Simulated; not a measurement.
Reactions of `CO[Si](O)([SiH3])Br`.

Gas-phase electronic energies from the program, PBE0-D4/def2-TZVP geometries. CBS: MP2 limit from def2 TZ/QZ plus the TZ coupled-cluster correction, frozen cores. This one scheme is used for every species. Functionals use def2-TZVPP. Elements past krypton have def2 core potentials. For Br, In outer-core shells are correlated without core-valence functions, which leaves a few kJ/mol of doubt a bond. Scalar relativity is left out up to krypton. One conformer a species, not always the lowest. Close contacts that the SMILES don't draw, and that count in the energies: S···Si 2.68 Å in `C[SiH]1CSS1`; S···Si 2.66 Å in `[SiH3][SiH]1CSS1`.

| reaction | ωB97M-V (eV) | HF/CBS(def2) (eV) | r2SCAN-D4 (eV) | CCSD(T)/CBS(def2) (eV) |
| --- | --- | --- | --- | --- |
| `CO[Si](O)([SiH3])Br` + `FC[SiH]([SiH3])Cl` → `CO[Si](O)(Cl)Br` + `FC[SiH]([SiH3])[SiH3]` | -0.15 | -0.09 | -0.17 | -0.14 |
| `CO[Si](O)([SiH3])Br` + `CC(N)=S` → `CNC(C)=S` + `O[Si](O)([SiH3])Br` | -0.26 | -0.18 | -0.28 | -0.28 |
| `CO[Si](O)([SiH3])Br` + `C[CH2][AlH2]` → `CO[SiH](O)[SiH3]` + `C[CH2][AlH][Br]` | -0.63 | -0.74 | -0.65 | -0.65 |
| `CO[Si](O)([SiH3])Br` + `C[O][InH2]` → `[SiH3][O][InH2]` + `CO[Si](C)(O)Br` | -2.38 | -2.56 | -2.28 | -2.36 |
| `CO[Si](O)([SiH3])Br` + `[OH][Al]([O][SiH3])[O][SiH3]` → `CO[SiH](O)Br` + `[SiH3][O][Al]([O][SiH3])[O][SiH3]` | -1.16 | -1.56 | -1.08 | -1.15 |
| `CO[Si](O)([SiH3])Br` + `NB(O)F` → `O[Si](O)([SiH3])Br` + `COB(N)F` | -0.06 | -0.09 | -0.06 | -0.05 |
| `CO[Si](O)([SiH3])Br` + `[OH][In]([F])[SH]` → `[F][In]([SH])[O][SiH3]` + `CO[SiH](O)Br` | -1.07 | -1.46 | -0.97 | -1.07 |
| `CO[Si](O)([SiH3])Br` + `BOC(C)C` → `BOC(C)[SiH3]` + `CO[Si](C)(O)Br` | -0.29 | -0.23 | -0.21 | -0.22 |
| `CO[Si](O)([SiH3])Br` + `C[SiH]1CSS1` → `[SiH3][SiH]1CSS1` + `CO[Si](C)(O)Br` | -0.11 | -0.10 | -0.11 | -0.12 |
| `CO[Si](O)([SiH3])Br` + `N[Si](N)(O)O` → `N[Si](N)(O)O[SiH3]` + `CO[SiH](O)Br` | -1.15 | -1.47 | -1.07 | -1.13 |

Largest T1 diagnostic: 0.017, for `C[O][InH2]`.

Wall-clock times of runs on species here (6 to 16 atoms): PBE0-D4/def2-TZVPP single point (26 runs), 1.4 to 9 s each on 2 to 8 threads, plus one NVIDIA H100 GPU for 6 of the runs; PBE0-D4/def2-TZVP vibrational analysis (13 runs), 46 s to 4.4 min each on 2 to 8 threads, plus one NVIDIA H100 GPU for one of the runs. They ran on various AMD EPYC, Arm Neoverse and Intel Xeon processors (where recorded). Some hosts and some GPUs were shared with other jobs. The program was a development build.
